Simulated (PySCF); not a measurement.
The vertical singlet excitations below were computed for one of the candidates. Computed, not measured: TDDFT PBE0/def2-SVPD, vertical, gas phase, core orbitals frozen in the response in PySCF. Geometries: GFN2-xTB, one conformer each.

| state | E (eV) | λ (nm) | f |
| --- | --- | --- | --- |
| S1 | 4.73 | 262.1 | 0.527 |
| S2 | 5.02 | 247.2 | 0.0000 |
| S3 | 5.87 | 211.0 | 0.0000 |
| S4 | 6.02 | 205.8 | 0.074 |
| S5 | 6.32 | 196.2 | 0.014 |
| S6 | 6.68 | 185.6 | 0.103 |

Triplets computed (Tamm–Dancoff): 2.68, 4.37 eV.

Question: Which candidate is it? All have the formula C7H8.
A. `C#C/C=C(/C)C=C`
B. `C=C(C)C1=CC1=C`
C. `C=CCC=C1C=C1`
D. `CC1=C[C@@H]2C=C[C@H]12`

Answer: A. Its S1 lies at 4.73 eV; the nearest of the others has S1 at 5.32 eV. S1 is HOMO→LUMO (95%). Löwdin shares by element: HOMO carbon 68% or more (atoms not listed hold the other 32%); LUMO carbon 66% or more (atoms not listed hold the other 34%). At the same level the other candidates give, for their lowest levels:
- `CC1=C[C@@H]2C=C[C@H]12`: 5.32 eV (f 0.003); 5.85 eV (f 0.015); 6.55 eV (f 0.008); 6.83 eV (f 0.025); 7.00 eV (f 0.002); T1 3.86 eV; HOMO -6.67, LUMO -0.17 eV
- `C=CCC=C1C=C1`: 4.12 eV (f 0.011); 5.49 eV (f 0.140); 5.76 eV (f 0.002); 5.85 eV (f 0.006); 6.19 eV (f 0.002); T1 3.10 eV; HOMO -5.92, LUMO -0.66 eV
- `C=C(C)C1=CC1=C`: 3.61 eV (f 0.098); 5.33 eV (f 0.000); 5.57 eV (f 0.005); 6.07 eV (f 0.321); 6.16 eV (f 0.149); T1 2.47 eV; HOMO -5.87, LUMO -1.46 eV

Conformer computed: `[CH:1]#[C:2]/[CH:3]=[C:4](/[CH3:5])[CH:6]=[CH2:7]`: C3–C4–C6–C7 180°.

Timing: 4 timed runs behind this (TDDFT PBE0/def2-SVPD; inputs of 15 atoms) took 21 to 27 s of wall time each, on one thread of Arm Neoverse V1 or Arm Neoverse V2. The hosts were shared with other jobs.
